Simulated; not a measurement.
Problem. Po81+, configuration [He] 2p1 (not the ground configuration). Calculated with a radial shooting solver on a logarithmic mesh with Libxc functionals: Dirac Kohn-Sham, XLYP, spin-unpolarised, spherical densities, finite nucleus; open shells fill j = l - 1/2 first; Fermi nuclear charge, rms radius 5.5628 fm. Some entries of the table are withheld. Estimate them.

orbital  occ.  eigenvalue (eV)  <1/r> (bohr^-1)
1s1/2       2              (1)              (2)
2p1/2       1              (3)              (4)
2p3/2       0              (5)              (6)

Solution. 
(1) 1s1/2 eigenvalue (eV): -104230.1
(2) 1s1/2 <1/r> (bohr^-1): 105.5
(3) 2p1/2 eigenvalue (eV): -25995.18
(4) 2p1/2 <1/r> (bohr^-1): 27.32
(5) 2p3/2 eigenvalue (eV): -23236.24
(6) 2p3/2 <1/r> (bohr^-1): 21.55

Time and hardware: the calculation behind this needed 0.02 s of wall time on one thread (processor not recorded).
